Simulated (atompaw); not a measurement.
## Pseudopotential generation for Fr (Z = 87): PAW (atompaw), PBEsol, scalar-relativistic.

francium, PAW, made with atompaw 4.2.0.5 (PBEsol, scalar-relativistic). Core [Xe] 4f14 5d10, reference 6s2 6p6 6d0 7s0 7p0 (charge +1). Waves: 6s (bound): rc 2.50 bohr; 7s (bound, empty): rc 3.00 bohr; 6p (bound): rc 3.00 bohr; 7p (bound, empty): rc 3.00 bohr; 6d (bound, empty): rc 3.00 bohr; 6d channel at 1.95 Ry: rc 3.00 bohr. Local part: vpsmatchnc scheme with l = 3 at 0 Ry, radius 2.60 bohr. Core correction: smooth core density matched at 1.90 bohr. Augmentation charge: sinc compensation charge, radius 2.30 bohr; PAW radius 3.00 bohr; waves and projectors: custom rrkj vanderbiltortho.

All-electron outer shells of the reference configuration (PBEsol, scalar-relativistic, ld1.x):

| shell | level (eV) | outermost node (bohr) | outermost maximum (bohr) |
| --- | --- | --- | --- |
| 5d | -62.91 | 0.47 | 0.90 |
| 6s | -33.81 | 0.88 | 1.58 |
| 6p | -17.45 | 1.01 | 1.93 |
| 7s | -5.84 | 2.10 | 4.14 |
| 6d | -3.99 | 1.28 | 3.23 |
| 7p | -3.26 | 2.70 | 5.59 |

Q: Is a potential produced?

A: No. atompaw 4.2.0.5 stopped with "atompaw: The overlap operator has at least one negative eigenvalue!": the overlap operator built from these waves and projectors is not positive definite.

The atompaw run behind this lasted 15 s of wall time on one thread (processor not recorded).
